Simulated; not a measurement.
A barrier at the coupled-cluster level

Start structure (CH₉ClSi₂, singlet), relaxed at PBE0-D4/def2-TZVP:

```xyz
13
angstrom
Si 0.7107 -1.5543 -0.2105
Cl 2.6019 -0.9419 0.3346
H 0.8177 -2.9621 -0.6652
H 0.2869 -0.7043 -1.3510
C -0.4449 -1.3882 1.2324
H 0.6694 1.8787 0.1645
Si -0.3807 2.3242 -0.7863
H -1.4520 -1.7005 0.9422
H -0.4906 -0.3524 1.5741
H -0.1154 -2.0137 2.0644
H -1.6101 1.5180 -0.5702
H 0.0946 2.1386 -2.1797
H -0.6875 3.7578 -0.5493
```

The step: CH₅ClSi ([CH3][SiH2][Cl]) + SiH₄ → CH₈Si₂ ([CH3][SiH2][SiH3]) + HCl; bonds formed: Si1–Si7, Cl2–H6; bonds broken: Si1–Cl2, H6–Si7. Computed with an electronic-structure code (basis: def2-TZVPP and def2-QZVPP); correlated methods freeze the cores. Extrapolation: Hartree–Fock as exp(−7.88 √X), correlation as X^−2.97. Energies below are by CCSD(T) at an estimated basis limit (MP2 extrapolated from triple and quadruple zeta, plus CCSD(T) − MP2 in triple zeta).

(1) What are the electronic barrier and the energy of the step, from the start structure to the end structure? (An estimate is asked for; the value comes from the calculation.)

T1 diagnostic: at most 0.013.

## Answers

(1) Computed: Barrier 60.23 kcal/mol; step energy 24.05 kcal/mol (uphill); reverse barrier, their difference, 36.18 kcal/mol. Barrier and step energy count from the start structure, the reverse barrier from the end structure.

The saddle point: One imaginary mode of 756i cm⁻¹.
```tsv
pair	start (Å)	saddle (Å)	end (Å)
Si1–Si7	4.07	2.56	2.34
Cl2–H6	3.42	1.76	1.29
Si1–Cl2	2.06	2.66	4.11
H6–Si7	1.48	1.74	3.02
```

Zero-point energy (harmonic, PBE0-D4): ZPE is 54.78 kcal/mol at the start and 53.78 kcal/mol at the saddle, so the barrier goes from 60.23 to 59.24 kcal/mol.

Labels in which every atom is bracketed show which atoms are joined, not bond orders.

For scale, one of the runs: CCSD(T)/def2-TZVPP, 283 basis functions, launched by `dft run in.yaml --threads 8 --pin off --events-out ev --progress --plain --max-ram 19148MiB`. Time: 44 s of wall clock on 8 CPU threads of an Intel Xeon Platinum 8375C; the host was shared. Peak host memory: 7.6 GiB.
